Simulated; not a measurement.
Molecule: CH₃Br₂Ge, charge 0, multiplicity 2. It need not be the lowest isomer of its formula. 
Coordinates optimised at B3LYP-D3(BJ)/def2-TZVP:
```
C
H 1 1.0880
H 1 1.0880 2 110.90
H 1 1.0895 2 110.48 3 122.84
Ge 1 1.9871 2 108.91 4 117.32
Br 5 2.3512 1 107.27 2 -177.64
Br 5 2.3512 1 107.27 2 -61.29
```
Charge 0, spin multiplicity 2.

Dipole moments at this geometry, in debye (magnitudes).

```tsv
level	program	dipole (D)
SVWN5/def2-TZVPD	unnamed code	2.55
PBE/def2-TZVPD	unnamed code	2.52
revPBE/def2-TZVPD	unnamed code	2.52
r2SCAN/def2-TZVPD	unnamed code	2.63
B97M-V/def2-TZVPD	unnamed code	2.57
PBE0/def2-TZVPD	unnamed code	2.66
r2SCANh/def2-TZVPD	unnamed code	2.67
r2SCAN0/def2-TZVPD	unnamed code	2.72
HSE06/def2-TZVPD	unnamed code	2.65
CAM-B3LYP/def2-TZVPD	unnamed code	[?]
LC-wPBE/def2-TZVPD	unnamed code	2.74
wB97M-V/def2-TZVPD	unnamed code	2.70
CCSD(T)/aug-cc-pVDZ	unnamed code	[?]
```

Problem. What belongs in the gaps?

Solution. 
- CAM-B3LYP/def2-TZVPD, dipole (D): 2.72
- CCSD(T)/aug-cc-pVDZ, dipole (D): 2.54
